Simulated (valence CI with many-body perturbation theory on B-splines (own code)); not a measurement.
Results of a calculation; reference values are marked as such.
# Energy levels of Pa40+

Level of theory: configuration interaction combined with many-body perturbation theory (CI+MBPT): five valence electrons over a frozen Dirac-Fock core [Kr] 4d10, radial functions for each j: 7 s, 7 p, 7 d, 7 f, 4 g, 2 h, with the one-electron correlation potential Σ1 (screened to all orders), the two-electron term Σ2, the three-electron term Σ3, Breit, model QED; selected single and double excitations, second order for the rest, scaled by the run's own slope (own B-spline code, finite nucleus).

The last digits are not significant, and no measured levels were compared; by estimate large intervals hold to a few tenths of a per cent, small ones and those within an open d or f shell to about a per cent. Core correlation moves these levels by up to 7900 cm⁻¹, and in measured spectra 5 to 20 % of such shifts remained as error; rates that hang on mixing are uncertain with them. Among the levels kept, up to 570 cm⁻¹ of a level comes from second order outside the variational space, and about a tenth of that is noise between levels of different J, which matters for small intervals. Only levels of the ground parity were solved; by the run's estimate the other parity begins above the list, which can be wrong where configurations are misplaced.

Levels 1 to 45 of 50, with energies above the lowest level, (4f5/2^5) J=5/2. "Leading %" is the weight of the configuration and term that name the level; weights of strongly mixed levels are sums over their largest components and can fall short. In the jj column 3d3/2^4 stands for four electrons in 3d with j = 3/2.

| No. | Configuration | Term | J | E (cm⁻¹) | Leading % | g | Second component | Leading jj |
| --- | --- | --- | --- | --- | --- | --- | --- | --- |
| 1 | 4f⁵ | ⁴G° | 5/2 | 0.0 | 36 | 0.682 | 25 % 4f⁵ ⁶H° | 4f5/2^5 (90 %) |
| 2 | 4f⁵ | ⁶H° | 7/2 | 72951 | 51 | 0.941 | 33 % 4f⁵ ⁴G° | 4f5/2^4 4f7/2 (91 %) |
| 3 | 4f⁵ | ⁶H° | 5/2 | 84659 | 32 | 0.925 | 15 % 4f⁵ ⁶F° | 4f5/2^4 4f7/2 (86 %) |
| 4 | 4f⁵ | ⁶F° | 3/2 | 90691 | 39 | 0.858 | 34 % 4f⁵ ⁴F° | 4f5/2^4 4f7/2 (94 %) |
| 5 | 4f⁵ | ⁶F° | 1/2 | 101250 | 50 | -0.218 | 32 % 4f⁵ ⁴D° | 4f5/2^4 4f7/2 (85 %) |
| 6 | 4f⁵ | ⁶H° | 9/2 | 109180 | 44 | 1.021 | 14 % 4f⁵ ⁴I° | 4f5/2^4 4f7/2 (72 %) |
| 7 | 4f⁵ | ²L° | 15/2 | 114180 | 26 | 1.000 | 21 % 4f⁵ ⁴M° | 4f5/2^4 4f7/2 (96 %) |
| 8 | 4f⁵ | ⁶H° | 11/2 | 123150 | 24 | 1.031 | 23 % 4f⁵ ⁴I° | 4f5/2^4 4f7/2 (80 %) |
| 9 | 4f⁵ | ⁴I° | 13/2 | 128850 | 23 | 1.021 | 18 % 4f⁵ ⁴L° | 4f5/2^4 4f7/2 (83 %) |
| 10 | 4f⁵ | ⁶F° | 7/2 | 129570 | 32 | 1.153 | 19 % 4f⁵ ⁴F° | 4f5/2^4 4f7/2 (64 %) |
| 11 | 4f⁵ | ⁶F° | 9/2 | 149780 | 20 | 1.157 | 17 % 4f⁵ ⁴G° | 4f5/2^4 4f7/2 (67 %) |
| 12 | 4f⁵ | ⁶F° | 5/2 | 165700 | 28 | 1.337 | 20 % 4f⁵ ⁴P° | 4f5/2^4 4f7/2 (55 %) |
| 13 | 4f⁵ | ⁴G° | 11/2 | 171320 | 29 | 1.188 | 17 % 4f⁵ ²H° | 4f5/2^4 4f7/2 (60 %) |
| 14 | 4f⁵ | ⁴I° | 9/2 | 182330 | 31 | 0.988 | 18 % 4f⁵ ⁶H° | 4f5/2^3 4f7/2^2 (80 %) |
| 15 | 4f⁵ | ⁶H° | 5/2 | 183640 | 24 | 0.922 | 21 % 4f⁵ ²F° | 4f5/2^3 4f7/2^2 (82 %) |
| 16 | 4f⁵ | ⁴P° | 3/2 | 187980 | 24 | 1.477 | 21 % 4f⁵ ⁶P° | 4f5/2^4 4f7/2 (60 %) |
| 17 | 4f⁵ | ⁴M° | 15/2 | 189480 | 33 | 1.076 | 29 % 4f⁵ ⁴I° | 4f5/2^3 4f7/2^2 (93 %) |
| 18 | 4f⁵ | ⁴F° | 3/2 | 192210 | 46 | 0.914 | 21 % 4f⁵ ⁶F° | 4f5/2^3 4f7/2^2 (78 %) |
| 19 | 4f⁵ | ⁴K° | 11/2 | 192270 | 35 | 1.026 | 33 % 4f⁵ ⁶H° | 4f5/2^3 4f7/2^2 (73 %) |
| 20 | 4f⁵ | ⁶H° | 13/2 | 195770 | 38 | 1.047 | 35 % 4f⁵ ⁴L° | 4f5/2^3 4f7/2^2 (79 %) |
| 21 | 4f⁵ | ²P° | 1/2 | 200490 | 58 | 0.287 | 34 % 4f⁵ ⁶F° | 4f5/2^3 4f7/2^2 (83 %) |
| 22 | 4f⁵ | ⁴H° | 7/2 | 205090 | 30 | 0.968 | 26 % 4f⁵ ²G° | 4f5/2^3 4f7/2^2 (71 %) |
| 23 | 4f⁵ | ⁴M° | 17/2 | 206100 | 55 | 1.015 | 19 % 4f⁵ ⁴L° | 4f5/2^3 4f7/2^2 (98 %) |
| 24 | 4f⁵ | ⁴G° | 7/2 | 214050 | 40 | 1.007 | 15 % 4f⁵ ⁶H° | 4f5/2^3 4f7/2^2 (81 %) |
| 25 | 4f⁵ | ⁶F° | 9/2 | 222990 | 30 | 1.051 | 26 % 4f⁵ ⁴I° | 4f5/2^3 4f7/2^2 (62 %) |
| 26 | 4f⁵ | ⁴L° | 15/2 | 225980 | 51 | 1.001 | 23 % 4f⁵ ⁴K° | 4f5/2^3 4f7/2^2 (93 %) |
| 27 | 4f⁵ | ⁴H° | 9/2 | 226730 | 31 | 1.033 | 29 % 4f⁵ ⁴G° | 4f5/2^3 4f7/2^2 (89 %) |
| 28 | 4f⁵ | ²D° | 5/2 | 227020 | 24 | 1.071 | 19 % 4f⁵ ²F° | 4f5/2^3 4f7/2^2 (58 %) |
| 29 | 4f⁵ | ⁴M° | 19/2 | 228760 | 37 | 1.037 | 32 % 4f⁵ ²N° | 4f5/2^3 4f7/2^2 (91 %) |
| 30 | 4f⁵ | ²N° | 21/2 | 232700 | 46 | 1.043 | 27 % 4f⁵ ⁴M° | 4f5/2^3 4f7/2^2 (95 %) |
| 31 | 4f⁵ | ⁴H° | 11/2 | 233350 | 25 | 1.070 | 22 % 4f⁵ ⁴I° | 4f5/2^3 4f7/2^2 (86 %) |
| 32 | 4f⁵ | ⁴P° | 3/2 | 235670 | 34 | 1.410 | 16 % 4f⁵ ²D° | 4f5/2^3 4f7/2^2 (76 %) |
| 33 | 4f⁵ | ²M° | 17/2 | 236330 | 47 | 1.004 | 28 % 4f⁵ ²L° | 4f5/2^3 4f7/2^2 (96 %) |
| 34 | 4f⁵ | ⁴K° | 13/2 | 236760 | 54 | 0.976 | 28 % 4f⁵ ²K° | 4f5/2^3 4f7/2^2 (91 %) |
| 35 | 4f⁵ | ⁴I° | 13/2 | 240290 | 33 | 1.053 | 28 % 4f⁵ ²K° | 4f5/2^3 4f7/2^2 (93 %) |
| 36 | 4f⁵ | ⁶P° | 7/2 | 241400 | 31 | 1.378 | 30 % 4f⁵ ⁴D° | 4f5/2^3 4f7/2^2 (57 %) |
| 37 | 4f⁵ | ⁴F° | 5/2 | 244070 | 38 | 0.865 | 36 % 4f⁵ ⁴G° | 4f5/2^3 4f7/2^2 (82 %) |
| 38 | 4f⁵ | ⁴F° | 9/2 | 248940 | 26 | 1.078 | 19 % 4f⁵ ²G° | 4f5/2^3 4f7/2^2 (85 %) |
| 39 | 4f⁵ | ²I° | 11/2 | 250100 | 27 | 1.055 | 23 % 4f⁵ ⁶F° | 4f5/2^3 4f7/2^2 (53 %) |
| 40 | 4f⁵ | ²K° | 15/2 | 258940 | 36 | 1.087 | 24 % 4f⁵ ⁴I° | 4f5/2^3 4f7/2^2 (82 %) |
| 41 | 4f⁵ | ⁴G° | 5/2 | 259900 | 35 | 1.158 | 30 % 4f⁵ ⁶P° | 4f5/2^3 4f7/2^2 (85 %) |
| 42 | 4f⁵ | ⁴G° | 7/2 | 264500 | 26 | 1.076 | 17 % 4f⁵ ⁴H° | 4f5/2^3 4f7/2^2 (71 %) |
| 43 | 4f⁵ | ²H° | 11/2 | 267990 | 46 | 1.026 | 19 % 4f⁵ ⁴I° | 4f5/2^3 4f7/2^2 (84 %) |
| 44 | 4f⁵ | ²D° | 3/2 | 270000 | 24 | 1.313 | 18 % 4f⁵ ⁶P° | 4f5/2^3 4f7/2^2 (90 %) |
| 45 | 4f⁵ | ⁴F° | 7/2 | 271410 | 18 | 1.106 | 16 % 4f⁵ ²G° | 4f5/2^3 4f7/2^2 (76 %) |

Where two levels of one J and parity lie close, their mixing, g and order are uncertain.

The ionisation energy to 4f⁴ ⁵I4 of the next ion comes out as 1831.6 eV (NIST: 1830 ± 90 eV (theoretical)). All 50 levels together are meant to be complete up to 286670 cm⁻¹.

Time and hardware: the run behind this took 8.2 min on one thread of Intel Xeon at 2.3 GHz. The host was shared with other jobs.
